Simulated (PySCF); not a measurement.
## SMILES FCC1=CC[C@@H]2C[C@H]1[C@H]2Br, C8H10BrF

Geometry:
```csv
atom,x (Å),y (Å),z (Å)
F1,2.384,1.628,1.817
C2,1.546,0.549,1.915
C3,0.698,0.388,0.692
C4,0.722,1.191,-0.365
C5,-0.180,0.918,-1.534
C6,-1.021,-0.326,-1.255
C7,-1.621,-0.240,0.159
C8,-0.263,-0.771,0.656
C9,-0.096,-1.426,-0.723
Br10,-0.889,-3.202,-0.829
H11,0.922,0.709,2.805
H12,2.179,-0.334,2.074
H13,1.373,2.049,-0.417
H14,-0.830,1.780,-1.708
H15,0.420,0.778,-2.438
H16,-1.684,-0.570,-2.085
H17,-2.429,-0.952,0.311
H18,-1.917,0.746,0.510
H19,-0.228,-1.397,1.546
H20,0.909,-1.507,-1.135
```

Computed with GIAO PBE/pcSseg-1 magnetisability, rotational g tensor and spin-rotation constants, non-relativistic, gas phase in PySCF. Geometry: GFN2-xTB.

The calculation is non-relativistic, which matters for the atoms heavier than Zn.

Task: Give the nuclear spin-rotation constants along the inertial axes (H = +C I·J) beside the isotropic shieldings.

Result: Rotational constants 2.0138, 0.4845, 0.4307 GHz. A star marks the isotopologue with that one atom substituted, in its own axes.
```csv
atom,isotope,Caa (kHz),Cbb (kHz),Ccc (kHz),mean (kHz),σ (ppm)
F1,19F,0.745,0.130,0.160,0.345,413.2
Br10,79Br,0.863,0.934,1.016,0.937,2094.3
H11,1H,-0.199,-0.041,0.023,-0.072,26.3
H12,1H,-0.183,0.013,-0.028,-0.066,26.3
H13,1H,0.126,-0.046,-0.037,0.014,25.9
H14,1H,-0.193,0.002,-0.034,-0.075,28.8
H15,1H,-0.218,-0.045,0.013,-0.083,28.7
H16,1H,-0.048,-0.017,-0.049,-0.038,29.0
H17,1H,-0.030,-0.053,-0.016,-0.033,28.4
H18,1H,-0.085,-0.043,-0.027,-0.052,30.2
H19,1H,-0.221,0.006,-0.039,-0.085,29.6
H20,1H,-0.216,-0.046,0.023,-0.080,27.4
C2,13C*,0.406,0.139,0.117,0.221,93.5
C3,13C*,0.960,0.178,0.098,0.412,27.6
C4,13C*,0.887,0.147,0.074,0.369,62.0
C5,13C*,0.356,0.097,0.076,0.176,140.4
C6,13C*,0.357,0.096,0.091,0.181,133.7
C7,13C*,0.309,0.074,0.092,0.159,148.0
C8,13C*,0.379,0.100,0.078,0.186,136.2
C9,13C*,0.439,0.113,0.103,0.218,110.6
```
For the geometry as given, no vibrational averaging.

Cost: the PySCF run behind this (20 atoms in its input) took 5.9 min of wall time on one thread of Intel Xeon at 2.5 GHz, with a peak memory of 0.96 GiB. The host was shared, so the time is rough.
